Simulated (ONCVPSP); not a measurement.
# thorium: variants of one ONCV potential

Base potential:

```
Element                 : Th (Z = 90)
Generator               : ONCVPSP 4.0.1
Type                    : optimised norm-conserving Vanderbilt (ONCV)
Functional              : PBE
Relativity              : scalar-relativistic
Frozen core             : [Xe] 4f14 5d10
Valence charge          : 12
Reference configuration : 6s2 6p6 6d2 7s1.5 7p0.5
Partial waves           : 6s+7s: rc 2.90 bohr, ncon 5, nbas 9, qcut 3.5 1/bohr, 3 projectors, debl 1 Ha; 6p+7p: rc 2.80 bohr, ncon 4, nbas 9, qcut 4.6 1/bohr, 2 projectors; 6d: rc 3.90 bohr, ncon 4, nbas 9, qcut 3.4 1/bohr, 2 projectors, debl 3.9 Ha; f scattering state at 0.28 Ha: rc 3.80 bohr, ncon 3, nbas 6, qcut 2.8 1/bohr, 2 projectors, debl 3.1 Ha
Local potential         : polynomial inside 2.30 bohr (lpopt 4, dvloc0 6 Ha)
Core correction         : Teter function, fcfact 2.75, rcfact 1.45
```

In the f channel the program set the typed energies aside and used -0.164, 2.936 Ha.

Cutoffs, loose and tight: the cutoffs (Ha) at which the residual kinetic energy of the hardest occupied pseudo-wave falls to 1 and 0.1 mHa per electron. They do not see the model core or the augmentation charge, which bear on the density cutoff. Test errors are all-electron minus pseudo excitation energies from the reference, over the configurations 6s2 6p6 6d2 7s2 7p0; 6s2 6p6 6d2 7s1 7p0; 6s2 6p6 6d2 7s0 7p0; 5f1 6s2 6p6 6d2 7s0 7p0. A dash means not determined; rows that change the core or the reference have their own tests.

For the base: The cutoffs count occupied waves only; projector 1 of the f channel, the hardest unoccupied one, needs 16 Ha at the loose tolerance.

```tsv
change	outcome	cutoff, loose	cutoff, tight	bound ghosts	GHOST(+) flags above zero	largest test error (meV)
base	generated, projector energies reset by the program	5.2 Ha	15 Ha	none	d	+1118
core correction Teter function, fcfact 1.4, rcfact 1.45	generated, projector energies reset by the program	5.2 Ha	15 Ha	none	d	+1121
core correction Teter function, fcfact 2.2, rcfact 1.45	generated, projector energies reset by the program	5.2 Ha	15 Ha	none	d	+1118
core correction Teter function, fcfact 3, rcfact 1.45	generated, projector energies reset by the program	5.2 Ha	15 Ha	none	d	+1116
core correction Teter function, fcfact 3.9, rcfact 1.45	generated, projector energies reset by the program	5.2 Ha	15 Ha	none	d	+1116
core correction Teter function, fcfact 4.9, rcfact 1.45	generated, projector energies reset by the program	5.2 Ha	15 Ha	none	d	+1113
core correction Teter function, fcfact 5.8, rcfact 1.45	generated, projector energies reset by the program	5.2 Ha	15 Ha	none	d	+1110
core correction Teter function, fcfact 6.6, rcfact 1.45	generated, projector energies reset by the program	5.2 Ha	15 Ha	none	d	+1108
core correction Teter function, fcfact 7.5, rcfact 1.45	generated, projector energies reset by the program	5.2 Ha	15 Ha	none	d	+1105
```

Reading the sweep of the fcfact (base included, trends over the rows without a ghost): The loose cutoff stays near 5.2 Ha. The median size of the test errors (rows with all tests solved) is not monotonic: lowest 0.4 meV at 5.8, highest 2.8 meV at 1.4.

Timing: 9 timed runs behind this needed 9 to 11 s of wall time each (median 9.8 s), on one thread (processor not recorded).
